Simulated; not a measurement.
Values are calculated unless marked as measured or tabulated.
Neutral promethium, configuration [Xe] 4f5 6s2. Code: a radial shooting solver on a logarithmic mesh with Libxc functionals. Model: scalar-relativistic Kohn-Sham, r2SCAN, spin-polarised, spherical densities, finite nucleus; open shells are filled with parallel spins first (spin-orbit coupling, left out, can overturn this in heavy ions); meta-GGA in the generalised Kohn-Sham scheme; Fermi nuclear charge, rms radius 4.962 fm.

Normalised radial functions P(r) = r R(r), r in bohr:

r          5s down    5p up    6s up
0.0009565   0.0356   0.0007   0.0106
0.001122    0.0406   0.0010   0.0120
0.001307    0.0460   0.0013   0.0136
0.001533    0.0523   0.0017   0.0155
0.001785    0.0589   0.0022   0.0175
0.002095    0.0665   0.0029   0.0197
0.002439    0.0744   0.0037   0.0221
0.002862    0.0834   0.0049   0.0247
0.003332    0.0925   0.0063   0.0274
0.00391     0.1024   0.0083   0.0304
0.004552    0.1120   0.0108   0.0332
0.005342    0.1220   0.0141   0.0362
0.006219    0.1309   0.0182   0.0388
0.007239    0.1386   0.0234   0.0411
0.008496    0.1447   0.0303   0.0429
0.00989     0.1477   0.0385   0.0438
0.01161     0.1466   0.0493   0.0435
0.01351     0.1403   0.0618   0.0416
0.01586     0.1267   0.0775   0.0376
0.01846     0.1059   0.0951   0.0314
0.02166     0.0747   0.1160   0.0221
0.02522     0.0358   0.1377   0.0106
0.02959    -0.0141   0.1612  -0.0042
0.03445    -0.0679   0.1823  -0.0202
0.04043    -0.1269   0.2001  -0.0377
0.04707    -0.1788   0.2090  -0.0531
0.05479    -0.2184   0.2057  -0.0648
0.0643     -0.2364   0.1841  -0.0701
0.07485    -0.2214   0.1423  -0.0656
0.08784    -0.1648   0.0741  -0.0487
0.1023     -0.0721  -0.0112  -0.0211
0.12        0.0564  -0.1136   0.0171
0.1397      0.1865  -0.2077   0.0556
0.1639      0.2981  -0.2809   0.0885
0.1909      0.3447  -0.3030   0.1019
0.224       0.3009  -0.2567   0.0883
0.2607      0.1635  -0.1418   0.0467
0.3035     -0.0453   0.0279  -0.0158
0.3562     -0.2856   0.2276  -0.0868
0.4147     -0.4593   0.3851  -0.1365
0.4866     -0.5106   0.4592  -0.1475
0.5665     -0.3969   0.4060  -0.1077
0.6648     -0.1214   0.2167  -0.0194
0.774       0.2241  -0.0551   0.0860
0.9083      0.5824  -0.3740   0.1853
1.057       0.8397  -0.6429   0.2380
1.241       0.9680  -0.8322   0.2280
1.445       0.9464  -0.8960   0.1528
1.695       0.8060  -0.8448   0.0189
1.973       0.6126  -0.7133  -0.1346
2.297       0.4143  -0.5425  -0.2863
2.696       0.2391  -0.3636  -0.4195
3.139       0.1228  -0.2227  -0.5067
3.683       0.0523  -0.1186  -0.5437
4.288       0.0214  -0.0589  -0.5232
5.032       0.0067  -0.0246  -0.4511
5.858       0.0018  -0.0093  -0.3533
6.874       0.0004  -0.0028  -0.2427
8.003       0.0001  -0.0008  -0.1499
9.391       0.0000  -0.0002  -0.0777
10.93       0.0000  0.0000  -0.0350
12.83       0.0000  0.0000  -0.0128
14.94       0.0000  0.0000  -0.0042

5s down: eigenvalue -41.443 eV, 4 radial nodes at r = 0.0284, 0.112, 0.294, 0.703 bohr, <r> = 1.47 bohr, 90 % of the charge inside 2.12 bohr. 5p up: eigenvalue -24.225 eV, 3 radial nodes at r = 0.100, 0.297, 0.752 bohr, <r> = 1.68 bohr, 90 % of the charge inside 2.46 bohr. 6s up: eigenvalue -3.725 eV, 5 radial nodes at r = 0.0283, 0.112, 0.293, 0.684, 1.73 bohr, <r> = 4.36 bohr, 90 % of the charge inside 6.40 bohr.

Empty levels of this run are not shown, since the potential may be unsettled where no density lies.

Run time: the calculation behind this took 0.93 s on one thread (processor not recorded).
